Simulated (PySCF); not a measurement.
Predicted microwave data (PBE0-D3(BJ)/def2-SVP geometry optimisation, gas phase (PySCF)) for one isomer of C6H9NS:

| Quantity | Value |
| --- | --- |
| Rotational constants | A = 3298, B = 1235, C = 964.7 MHz |
| Dipole components | \|μa\| = 0.11 D, \|μb\| = 0.69 D, \|μc\| = 0.17 D |
| Inertial defect | -38.75 u·Å² |
| κ | -0.77 |

Task: Which candidate fits, each taken in the one conformer that was computed?
A. `[CH3:1][CH:2]([CH3:3])[c:4]1[cH:5][cH:6][s:7][n:8]1` with C1–C2–C4–C5 -63°
B. `[CH3:1][CH:2]([CH3:3])[c:4]1[cH:5][s:6][cH:7][n:8]1` with C1–C2–C4–C5 -118°
C. `[CH3:1][CH2:2][c:3]1[n:4][c:5]([CH3:6])[cH:7][s:8]1` with C1–C2–C3–N4 -111°

Result: C. It is CCc1nc(C)cs1, an asymmetric top, point group C1. The candidates at the same level (rigid rotor, commonest isotopes):

```csv
SMILES,A (MHz),B (MHz),C (MHz),μa (D),μb (D),μc (D),Δ (u·Å²),point group,rotor
CC(C)c1ccsn1,3927,1072,1030,0.51,2.19,0.00,-109.29,Cs,near-prolate asymmetric top
CC(C)c1cscn1,4022,1059,1023,0.42,1.05,0.00,-108.91,Cs,near-prolate asymmetric top
CCc1nc(C)cs1,3298,1235,964.7,0.11,0.69,0.17,-38.75,C1,asymmetric top
```

`CC(C)c1cscn1` has A 22 % too high; `CC(C)c1ccsn1` has A 19 % too high. No structure here is proved a minimum.

Run times: 3 timed runs behind this (PBE0-D3(BJ)/def2-SVP geometry optimisation; inputs of 17 atoms) needed 54 to 81 s of wall time each, on one thread of Arm Neoverse V1 or Intel Xeon Platinum 8375C (where recorded). Some hosts were shared with other jobs, which can slow a run.
